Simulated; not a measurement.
Reactions of CH₄BrClSi (`[SiH3]C(Cl)Br`).

Gas-phase electronic energies from the program, PBE0-D4/def2-TZVP geometries. CCSD(T)/CBS is the MP2 limit (def2-TZVPP, def2-QZVPP) plus CCSD(T) − MP2 in def2-TZVPP, frozen cores. This one scheme is used for every species. For Br, Ga outer-core shells are correlated without core-valence functions, which leaves a few kJ/mol of doubt a bond. Scalar relativity is left out up to krypton. One conformer a species, not always the lowest.

Order these by ΔE at CCSD(T)/CBS, lowest first. (An estimate is asked.)
A. `[SiH3]C(Cl)Br` + `C[SiH2][GaH2]` → `[SiH3][SiH2][GaH2]` + `CC(Cl)Br`
B. `[SiH3]C(Cl)Br` + H–F → `FC([SiH3])Br` + HCl
C. `[SiH3]C(Cl)Br` + `N=C(O)F` → `O/C(F)=N/[SiH3]` + `ClCBr`
D. `[SiH3]C(Cl)Br` + `N[Si](N)(O)O` → `N[Si](N)(O)O[SiH3]` + `ClCBr`
E. `[SiH3]C(Cl)Br` + `CNC(N)[SiH3]` → `NC([SiH3])N[SiH3]` + `CC(Cl)Br`
F. `[SiH3]C(Cl)Br` + H₂O → `OC(Cl)Br` + SiH₄
G. `[SiH3]C(Cl)Br` → `C[SiH](Cl)Br`
H. `[SiH3]C(Cl)Br` → `ClC[SiH2]Br`

G (-81.7 kcal/mol), H (-37.7 kcal/mol), D (-26.5 kcal/mol), E (-21.8 kcal/mol), C (-12.9 kcal/mol), A (+0.3 kcal/mol), B (+7.3 kcal/mol), F (+14.4 kcal/mol).

Largest T1 diagnostic: 0.014, for `[SiH3][SiH2][GaH2]`.

Wall-clock times of runs on species here (2 to 11 atoms): CCSD(T)/def2-QZVPP single point (4 runs), 0.75 to 12 s each on 2 threads; PBE0-D4/def2-TZVP vibrational analysis (13 runs), 0.8 s to 3.1 min each on 2 to 4 threads. They ran on various AMD EPYC, Arm Neoverse and Intel Xeon processors (where recorded). Some hosts were shared, so the times are rough. The program was a development build.
